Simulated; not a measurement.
The same redistribution along the group Li, Na, K.

Isolated molecules relaxed with PBE0-D4/def2-TZVP; ΔE leaves out vibrations. CCSD(T)/CBS adds triple-zeta CCSD(T) − MP2 to the extrapolated MP2 energy (def2 sets, frozen cores). Functionals use def2-TZVPP. B3LYP here is the variant with VWN-RPA as its local correlation; programs differ in this. def2 core potentials past Kr. For K, Li, Na, Sn outer-core shells are correlated without core-valence functions, which leaves a few kJ/mol of doubt a bond. Scalar relativity is left out up to krypton. One conformer a species, not always the lowest.

| reaction | CCSD(T)/def2-SVP (kJ/mol) | B3LYP-D4 (kJ/mol) | r2SCAN-D4 (kJ/mol) | B2PLYP (kJ/mol) |
| --- | --- | --- | --- | --- |
| `[Li][F]` + `[CH3][Sn]([OH])([OH])[OH]` → `[Li][OH]` + `[CH3][Sn]([OH])([OH])[F]` | 27 | 31 | 30 | 31 |
| `[F][Na]` + `[CH3][Sn]([OH])([OH])[OH]` → `[OH][Na]` + `[CH3][Sn]([OH])([OH])[F]` | 37 | 40 | 38 | 39 |
| `[F][K]` + `[CH3][Sn]([OH])([OH])[OH]` → `[OH][K]` + `[CH3][Sn]([OH])([OH])[F]` | 32 | 39 | 37 | 37 |

Problem. Give the CCSD(T)/CBS values in the same order. (Estimate.)

Solution. The calculation gave: 35, 38, 37 kJ/mol.

Largest T1 diagnostic: 0.014, for `[CH3][Sn]([OH])([OH])[F]`.

Wall times of runs on species here (2 to 11 atoms): CCSD(T)/def2-SVP single point (8 runs), 0.15 to 30 s each; PBE0-D4/def2-TZVP vibrational analysis (8 runs), 3.3 s to 6.7 min each. They ran on 2 to 4 threads of various AMD EPYC, Arm Neoverse and Intel Xeon processors (where recorded). Some hosts were shared, so the times are rough. The program was a development build.
